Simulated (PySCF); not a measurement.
C₃H₉ClSn.
Atom-mapped SMILES: `[CH3:1][Sn:2]([CH3:3])([CH3:4])[Cl:5]` (hydrogens: H6, H7, H8 on C1; H9, H10, H11 on C3; H12, H13, H14 on C4)

Method used: PySCF 2.14.0, PBE0-D3(BJ)/def2-SVP geometry optimisation, gas phase, def2 core potentials past Kr.

Q: Give the optimised bond lengths and angles.

A: 
```json
{"bond": "C1–Sn2, Sn2–C3, Sn2–C4", "length (Å)": "2.142"}
{"bond": "Sn2–Cl5", "length (Å)": "2.375"}
{"bond": "C1–H6 and 8 like bonds", "length (Å)": "1.099"}
```

Bonds in one row agree within 0.01 Å and their mean is given. A selection of angles:
```json
{"angle": "Sn2–C1–H6", "degrees": "110.3"}
{"angle": "H6–C1–H7", "degrees": "109.1"}
{"angle": "C1–Sn2–C3", "degrees": "113.8"}
{"angle": "C1–Sn2–Cl5", "degrees": "105.2"}
```

All 3 C–Sn bonds measure 2.142 Å. Sn2 (tin bonded to 3 C and Cl) is distorted tetrahedral (angles from 104.8° to 113.8°).

Stationary, but not proved a minimum.

Cost: the PBE0-D3(BJ)/def2-SVP geometry optimisation behind this (14 atoms in its input) took 90 s of wall time on one thread of Intel Xeon Platinum 8488C, with a peak memory of 0.58 GiB. The host was shared, so the time is rough.
